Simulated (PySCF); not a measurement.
Positional isomers: benzothiophene ethynyl+boryl. All species are isolated molecules in the gas phase. One relaxed conformer stands for each flexible species; it need not be the lowest. Strings in code marks are SMILES.

All values below come from PBE0-D3(BJ)/def2-TZVP // PBE0-D3(BJ)/def2-SVP (PySCF). 

```tsv
species	S1 oscillator strength	HOMO–LUMO gap (eV)
`Bc1c(C#C)ccc2ccsc12`	0.072	4.12
`Bc1c(C#C)ccc2sccc12`	0.065	4.27
`c1c2c(B)c(C#C)sc2ccc1`	0.133	4.24
`c12c(scc1)cc(cc2C#C)B`	0.127	4.27
`Bc1cc(C#C)c2sccc2c1`	0.050	4.47
`Bc1cc(C#C)cc2ccsc12`	0.075	4.31
`Bc1cc(C#C)cc2sccc12`	0.132	4.23
`Bc1cc2c(s1)cccc2C#C`	0.146	4.04
`Bc1cc2cc(C#C)ccc2s1`	0.029	4.16
`Bc1cc2ccsc2cc1C#C`	0.070	4.39
`c1(cc2ccsc2cc1B)C#C`	0.097	4.34
`Bc1c2c(ccs2)c(C#C)cc1`	0.151	4.04
```
